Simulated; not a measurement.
Effect of the nuclear size on the seaborgium ion Sg+, [Rn] 5f14 6d3 7s2. Calculated with a radial shooting solver on a logarithmic mesh with Libxc functionals: Dirac Kohn-Sham, BLYP, spin-unpolarised, spherical densities, finite nucleus; open shells are shared between the two j in proportion to 2j + 1; Fermi nuclear charge, rms radius 5.97 fm. The rms radius is varied about that value; shifts are against it.

\begin{tabular}{lrrrrrrrrr}
rms radius (fm) & total energy shift (eV) & density at nucleus (e/bohr^3) & 1s1/2 shift (meV) & 2s1/2 shift (meV) & 6s1/2 shift (meV) & 6p1/2 shift (meV) & 7s1/2 shift (meV) & 6d5/2 shift (meV) & 7p1/2 (empty) shift (meV) \\ \hline
5.0119 & -438 & 2.362e+07 & -161000 & -31800 & -128 & -7.58 & -13.0 & 6.56 & 1.43 \\
5.716 & -116 & 2.125e+07 & -42700 & -8450 & -34.1 & -2.03 & -3.44 & 1.74 & 0.380 \\
5.9666 & 0 & 2.053e+07 & 0.000 & 0.000 & 0.000 & 0.000 & 0.000 & 0.000 & 0.000 \\
6.438 & 222 & 1.931e+07 & 81300 & 16100 & 64.9 & 3.89 & 6.55 & -3.32 & -0.720 \\
6.7602 & 375 & 1.857e+07 & 138000 & 27200 & 110 & 6.60 & 11.1 & -5.61 & -1.22 \\
\end{tabular}

Slopes of the eigenvalues against <r^2> in GHz/fm^2, as finite differences over the two radii next to the reference (eigenvalue slopes, not the field-shift constants of lines): 1s1/2 3420000, 2s1/2 676000, 6s1/2 2730, 6p1/2 163, 7s1/2 275, 6d5/2 -139, 7p1/2 (empty) -30.3.

Time and hardware: 5 timed runs behind this needed 0.24 to 0.25 s of wall time each (median 0.24 s), on one thread (processor not recorded).
